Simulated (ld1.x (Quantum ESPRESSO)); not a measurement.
**Logarithmic derivatives: Ca (Z = 20), PAW**

calcium, PAW, made with ld1.x (Quantum ESPRESSO) 7.5 (PBEsol, scalar-relativistic). Core [Ne], reference 3s2 3p6 3d0 4s2 4p0. Waves: 3s (bound): rcut 1.55, rcutus 1.65 bohr; 4s (bound): rcut 1.55, rcutus 1.65 bohr; 3p (bound): rcut 1.75, rcutus 1.90 bohr; 4p (bound, empty): rcut 1.75, rcutus 1.90 bohr; 3d (bound, empty): rcut 1.70, rcutus 1.80 bohr; 3d channel at 0.2 Ry: rcut 1.70, rcutus 1.80 bohr. Local part: all-electron potential smoothed inside 1.85 bohr (lloc = -1). Core correction: Bessel-smoothed model core, default radius (core density twice the valence density). Augmentation charge: PSQ, inside the norm-conserving radii.

The phase is arctan(r·u′/u) with u = r·R(r), unwrapped; energies in Ry, scanned from -5 to 5 Ry. A pole is an energy at which the radial function vanishes at the test radius. The pseudo phase is shifted by a multiple of π to meet the all-electron one at the reference energy, and phase errors are pseudo minus all-electron; the curves can meet again beyond the range given. Levels narrower than the energy grid can be missing from the lists of poles.

| channel | radius (bohr) | reference energy (Ry) | poles, all-electron | poles, pseudo | unbroken range about the reference energy with phases within 0.05 rad | phase error 1 Ry above the reference energy (rad) |
| --- | --- | --- | --- | --- | --- | --- |
| s | 2.06 | -0.28 | -3.03 | -3.03, 4.93 | below 1.9 | +0.002 |
| p | 2.06 | -0.10 | -1.44 | -1.44 | below 1.9 | -0.003 |
| d | 2.06 | -0.14 | 0.96 | 0.96 | below 3.5 | +0.000 |

The ghost test of this file was not conclusive. Its overlap operator is not positive definite in a basis up to 400 Ry (lowest eigenvalue s -1.63), so the file is unfit for use: the generalised eigenproblem breaks down once the basis is large enough, and its test numbers describe a broken file.

Phases in the p channel:

| E (Ry) | all-electron | pseudo |
| --- | --- | --- |
| -5.00 | 1.303 | 1.301 |
| -4.48 | 1.274 | 1.271 |
| -3.96 | 1.228 | 1.225 |
| -3.44 | 1.146 | 1.143 |
| -2.92 | 0.939 | 0.935 |
| -2.40 | -0.141 | -0.144 |
| -1.88 | -1.357 | -1.357 |
| -1.36 | -1.593 | -1.594 |
| -0.84 | -1.693 | -1.693 |
| -0.32 | -1.761 | -1.761 |
| 0.20 | -1.822 | -1.822 |
| 0.72 | -1.891 | -1.893 |
| 1.24 | -1.983 | -1.991 |
| 1.76 | -2.123 | -2.158 |
| 2.28 | -2.373 | -2.522 |
| 2.80 | -2.868 | -3.369 |
| 3.32 | -3.576 | -4.126 |
| 3.84 | -4.057 | -4.438 |
| 4.36 | -4.298 | -4.591 |
| 4.88 | -4.431 | -4.687 |

Cost: the run behind this took 1.8 s of wall time on one thread (processor not recorded).
